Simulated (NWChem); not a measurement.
|  | SMILES | formula | geometry optimised at |
|---|---|---|---|
| A | [OH][Bi]([F])[F] | BiHOF2 | PBE-D3(BJ)/def2-SVP |
| B | O[SiH2][AsH2] | SiAsH5O | PBE0/def2-SVP |
| C | [I][InH][I] | InHI2 | PBE-D3(BJ)/def2-SVP |
| D | [C-](->[Ag][I])#[O+] | CAgIO | PBE0/def2-SVP |

Problem. Rank by dipole moment, lowest first, as NWChem gives it at r2SCAN0/def2-SVP; def2 core potentials past Kr. Flexible species stand in one conformer each, which need not be the lowest.

Solution. B (1.44 D), C (1.91 D), A (3.50 D), D (5.86 D)
